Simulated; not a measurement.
F$_{3}$Sc, triplet, geometry from GFN2-xTB (such geometries of metal compounds can be far from the true shape) (the multiplicity is a formal guess); SVWN5/3-21G.

Starting point, a job that works:

Input for the program:
Input:
```yaml
crystal:
  periodic: [false, false, false]
  atoms:
    - {symbol: Sc, position_ang: [-0.00000000, 0.00000000, -0.00000000]}
    - {symbol: F, position_ang: [-1.56022411, -0.96698077, 0.06599949]}
    - {symbol: F, position_ang: [-0.00103303, 1.69838251, -0.69943035]}
    - {symbol: F, position_ang: [1.56125715, -0.73140173, 0.63343086]}
basis:
  gaussian:
    orbitals: 3-21G.json
hamiltonian:
  xc: {name: SVWN5}
magnetization: {spin_polarized: true, initial_magnetization: 2}
```
The basis file holds 3-21G in the JSON format of the Basis Set Exchange.

It converges to -1051.17690 Eh.

Edit:
```diff
 magnetization: {spin_polarized: true, initial_magnetization: 2}
+accuracy: tight
```

### Question
Predict the outcome of the edited job.

### Answer
accuracy has a value that isn't offered. The program stops before any SCF cycle: `Error: YAML parse error: error: line 14 column 1: unknown variant 'tight', expected one of low, medium, high`.

Edit:
```diff
 crystal:
-  periodic: [false, false, false]
+  periodic: [true, true, true]
   atoms:
```

### Question
What happens when this is run?

### Answer
periodic was left true beside a Gaussian basis. The program stops before any SCF cycle: `Error: YAML parse error: error: line 2 column 3: crystal: missing field 'lattice' (a structure is typed as 'lattice' and 'atoms', a molecule's as 'atoms' in Å alone, or read from a run's directory, 'checkpoint')`.

Edit:
```diff
   xc: {name: SVWN5}
-magnetization: {spin_polarized: true, initial_magnetization: 2}
+magnetization: {spin_polarized: true, initial_magnetization: 3}
```

### Question
Predict the outcome of the edited job.

### Answer
initial_magnetization was given the multiplicity, not the unpaired electrons. The program stops before any SCF cycle: `Error: a molecule whose nuclei and cores have a total charge of 48 cannot have a net charge of 0 together with 3 unpaired electrons`.

Edit:
```diff
 crystal:
-  periodic: [false, false, false]
   atoms:
```

### Question
Predict the outcome of the edited job.

### Answer
periodic was left out. The program stops before any SCF cycle: `Error: YAML parse error: error: line 2 column 3: crystal: missing field 'lattice' (a structure is typed as 'lattice' and 'atoms', a molecule's as 'atoms' in Å alone, or read from a run's directory, 'checkpoint')`.
